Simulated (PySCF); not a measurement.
ammonia (H3N), singlet, geometry from GFN2-xTB; B3LYP/aug-cc-pVDZ, C-PCM(methanol) (PySCF).

Input for PySCF:
```python
from pyscf import gto, scf, dft, solvent

mol = gto.Mole()
mol.atom = '''
    N    -0.000889    0.002201    0.110024
    H     0.015877    0.938466   -0.275490
    H     0.812490   -0.488757   -0.240501
    H    -0.822147   -0.465118   -0.254176
'''
mol.basis = 'aug-cc-pvdz'
mol.charge = 0
mol.spin = 0
mol.verbose = 4
mol.build()

mf = dft.RKS(mol)
mf.xc = 'b3lyp'
mf = mf.PCM()
mf.with_solvent.method = 'C-PCM'
mf.with_solvent.eps = 32.613
mf.kernel()
```

What the program printed (banner, timings and long lists left out):

```
PySCF version 2.14.0

[INPUT] verbose = 4
[INPUT] num. atoms = 4
[INPUT] num. electrons = 10
[INPUT] charge = 0
[INPUT] spin (= nelec alpha-beta = 2S) = 0
[INPUT] symmetry False subgroup None
[INPUT] Mole.unit = angstrom
[INPUT] Symbol           X                Y                Z      unit          X                Y                Z       unit  Magmom
[INPUT]  1 N     -0.000889000000   0.002201000000   0.110024000000 AA   -0.001679966525   0.004159287200   0.207915227129 Bohr   0.0
[INPUT]  2 H      0.015877000000   0.938466000000  -0.275490000000 AA    0.030003181680   1.773443717216  -0.520600650056 Bohr   0.0
[INPUT]  3 H      0.812490000000  -0.488757000000  -0.240501000000 AA    1.535383578948  -0.923616871464  -0.454481022684 Bohr   0.0
[INPUT]  4 H     -0.822147000000  -0.465118000000  -0.254176000000 AA   -1.553632664133  -0.878945635605  -0.480323027437 Bohr   0.0

nuclear repulsion = 11.9447696760035
number of shells = 23
number of NR pGTOs = 68
number of NR cGTOs = 50
basis = aug-cc-pvdz
ecp = {}

******** <class 'pyscf.solvent._attach_solvent.PCMRKS'> ********
method = PCMRKS
initial guess = minao
damping factor = 0
level_shift factor = 0
DIIS = <class 'pyscf.scf.diis.CDIIS'>
diis_start_cycle = 1
diis_space = 8
diis_damp = 0
SCF conv_tol = 1e-09
SCF conv_tol_grad = None
SCF max_cycles = 50
direct_scf = True
direct_scf_tol = 1e-13
XC library pyscf.dft.libxc version 7.1.2
    S. Lehtola, C. Steigemann, M. J. T. Oliveira, and M. A. L. Marques,  SoftwareX 7, 1–5 (2018)
XC functionals = b3lyp
    P. J. Stephens, F. J. Devlin, C. F. Chabalowski, and M. J. Frisch,  J. Phys. Chem. 98, 11623 (1994)
radial grids:
    Treutler-Ahlrichs [JCP 102, 346 (1995); DOI:10.1063/1.469408] (M4) radial grids

becke partition: Becke, JCP 88, 2547 (1988); DOI:10.1063/1.454033
pruning grids: <function nwchem_prune>
grids dens level: 3
symmetrized grids: False
atomic radii adjust function: <function treutler_atomic_radii_adjust>
small_rho_cutoff = 0
******** <class 'pyscf.solvent.pcm.PCM'> (In testing) ********

WARN: PCM is an experimental feature. It is still in testing.
Features and APIs may be changed in the future.

lebedev_order = 29 (302 grids per sphere)
eps = 32.613
frozen = False
Set gradient conv threshold to 3.16228e-05
Initial guess from minao.
tot grids = 43328
PCM E_diel = -0.000157006361475526
Solvent Energy = -0.000157006361475526
init E= -56.4620453291947
  HOMO = -0.324526073411774  LUMO = -0.0250271897097654  gap/eV = 8.14978
PCM E_diel = -0.010954859886549
Solvent Energy = -0.010954859886549
cycle= 1 E= -56.5464486487965  delta_E= -0.0844  |g|= 0.372  |ddm|= 1.82
  HOMO = -0.187229958264114  LUMO = -0.0017217577236921  gap/eV = 5.04794
PCM E_diel = -0.00519983801660117
Solvent Energy = -0.00519983801660117
cycle= 2 E= -56.5092638134572  delta_E= 0.0372  |g|= 0.552  |ddm|= 0.668
  HOMO = -0.276708539424711  LUMO = -0.0103350793200119  gap/eV = 7.24839
PCM E_diel = -0.00810516746982391
Solvent Energy = -0.00810516746982391
cycle= 3 E= -56.5776816550859  delta_E= -0.0684  |g|= 0.0137  |ddm|= 0.36
  HOMO = -0.27556202579773  LUMO = -0.00996119032713638  gap/eV = 7.22737
PCM E_diel = -0.00824401933051053
Solvent Energy = -0.00824401933051053
cycle= 4 E= -56.577726282031  delta_E= -4.46e-05  |g|= 0.00185  |ddm|= 0.0156
  HOMO = -0.275611096367138  LUMO = -0.0100448821663166  gap/eV = 7.22642
PCM E_diel = -0.00824433247206793
Solvent Energy = -0.00824433247206793
cycle= 5 E= -56.5777271356569  delta_E= -8.54e-07  |g|= 0.000389  |ddm|= 0.00276
  HOMO = -0.275726916334372  LUMO = -0.0100638892412288  gap/eV = 7.22906
PCM E_diel = -0.00825235917258298
Solvent Energy = -0.00825235917258298
cycle= 6 E= -56.5777271764951  delta_E= -4.08e-08  |g|= 1.85e-05  |ddm|= 0.000422
  HOMO = -0.275724848855894  LUMO = -0.0100622148241398  gap/eV = 7.22905
PCM E_diel = -0.00825336082227698
Solvent Energy = -0.00825336082227698
cycle= 7 E= -56.5777271767837  delta_E= -2.89e-10  |g|= 2.69e-06  |ddm|= 7.19e-05
  HOMO = -0.275723875959295  LUMO = -0.0100620752659251  gap/eV = 7.22903
PCM E_diel = -0.00825338412045898
Solvent Energy = -0.00825338412045898
Extra cycle  E= -56.5777271767838  delta_E= -8.53e-14  |g|= 3.48e-06  |ddm|= 6.9e-06
converged SCF energy = -56.5777271767838
```
